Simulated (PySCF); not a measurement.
Unknowns

- structure optimised with GFN2-xTB
- B3LYP/pcJ-1 coupling constants (spin–dipole term left out of most H,H and C,H couplings)
- PBE0/pcSseg-1 with gauge-including orbitals
- code: PySCF 2.14
- no relativistic terms, single conformer, rapidly exchanging positions averaged, no solvent model

References, each an isolated molecule treated in the same way: $^{1}$H and $^{13}$C vs TMS. Multiplet labels drop J under 1 Hz and among equivalent protons, and merge close values. Unscaled 3J(H,H) run several per cent high. Splittings of carbon signals by F and P are missing where no couplings were computed. Where no couplings were computed, multiplicities follow the n + 1 count of equivalent neighbours, and m marks all less simple cases (inequivalent or close neighbours, rings, F or P nearby). Shifts are as computed. Against solution values, carbons near 30 ppm lie about +3 ppm off and those near 130 ppm about +5 ppm; carbons on Cl a further +6 ppm. Of 1211 compounds with measured shifts, 218 miss one by over three times the rms of a fit or turn the order of signals round; such compounds aren't used in these exercises. Carbons bonded to Cl come out too deshielded.

**Question.** CH₉O₂PSi₂. $^{1}$H NMR (400 MHz, computed): δ 5.59 (m, 1H), 5.17 (s, 3H), 3.92 (s, 3H), 0.91 (m, 2H). $^{13}$C{$^{1}$H} NMR (computed): δ 52.2 (CH3). Give a structure.

**Answer.** `CO[Si@@H](P)O[SiH3]`. Carbon types of the structure: 1 × CH3, leaving 6 H on heteroatoms. δC 52.2: methyl carbon bonded to O; deshielded by the electronegative neighbour. δH 5.17: hydrogen on a silicon bonded to O. δH 3.92: hydrogen on a methyl carbon bonded to O; its carbon carries O, an electronegative neighbour. δH 0.91: hydrogen on a phosphorus bonded to Si.

The data come from this structure; uniqueness wasn't tested.

**Question.** C₄H₆. $^{1}$H NMR (400 MHz, computed): δ 2.30 (qd, J = 8.1, 3.8 Hz, 2H), 1.35 (t, J = 3.8 Hz, 1H), 1.22 (t, J = 8.1 Hz, 3H). $^{13}$C{$^{1}$H} NMR (computed): δ 90.4 (C), 74.3 (CH), 16.8 (CH3), 15.2 (CH2). What is it?

**Answer.** `CCC#C`. Rings plus π bonds: 2 (no ring in the answer). 4 carbon signals for 4 carbons: no two carbons are equivalent. Carbon types of the structure: 1 × C, 1 × CH, 1 × CH2, 1 × CH3, which accounts for all hydrogens. δC 90.4: alkyne carbon; the triple bond shields along its axis, which puts it between sp3 and sp2 carbons. δC 74.3: terminal alkyne carbon; sp carbons lie upfield of alkene carbons because the cylindrical π system leaves one tensor component strongly shielded. δC 16.8: methyl carbon; a saturated carbon with 1 carbon neighbour and no heteroatom attached. δC 15.2: propargylic sp3 CH2; aliphatic region, no heteroatom directly attached. The protons at 2.30 and 1.22 share a coupling of 8.1 Hz (vicinal).

**Question.** C₇H₄ClNO. $^{1}$H NMR (500 MHz, computed): δ 8.67 (m, 1H), 8.01 (s, 1H), 7.87 (m, 1H), 7.79 (m, 1H). $^{13}$C{$^{1}$H} NMR (computed): δ 169.0, 149.0, 140.2, 134.8, 130.6, 126.8, 115.6. Give a structure.

**Answer.** SMILES Clc1ccc2oncc2c1. The formula gives 6 degrees of unsaturation (2 rings in the answer). 7 carbon signals for 7 carbons: no two carbons are equivalent. Carbon types of the structure: 3 × C, 4 × CH, which accounts for all hydrogens. δC 169.0, 130.6: ring-fusion aromatic carbon. δC 149.0: aromatic CH next to a ring nitrogen; the adjacent pyridine-type nitrogen withdraws density from it. δC 134.8, 126.8, 115.6: aromatic CH. δH 8.67: hydrogen on an aromatic CH next to a ring nitrogen; ring current plus the neighbouring ring nitrogen.

The shifts were computed for this structure.

**Question.** C₃H₃F₃O₂. $^{1}$H NMR (400 MHz, computed): δ 4.09 (s, 3H). $^{13}$C{$^{1}$H} NMR (computed): δ 165.0 (C), 124.6 (C), 55.6 (CH3). What is it?

**Answer.** `COC(=O)C(F)(F)F`. The formula gives 1 degree of unsaturation (no ring in the answer). 3 carbon signals for 3 carbons: no two carbons are equivalent. Carbon types of the structure: 2 × C, 1 × CH3, which accounts for all hydrogens. δC 165.0: ester carbonyl carbon; it is a carbonyl in resonance with an O or N lone pair, the region of acids, esters and amides. δC 124.6: CF3 carbon; 3 electronegative neighbours deshield it. δC 55.6: methyl carbon bonded to O; deshielded by the electronegative neighbour. δH 4.09: hydrogen on a methyl carbon bonded to O; its carbon carries O, which withdraws density.

The data come from this structure; uniqueness wasn't tested.

Wall time of the runs: B3LYP/pcJ-1 indirect spin-spin coupling (10 atoms), 13 s; PBE0/pcSseg-1 NMR shielding (4 runs, 10 to 15 atoms), 8.6 to 76 s each. They ran on one thread of Arm Neoverse V1 (where recorded). The times give a sense of scale, and aren't a controlled comparison. Some hosts were shared with other jobs.
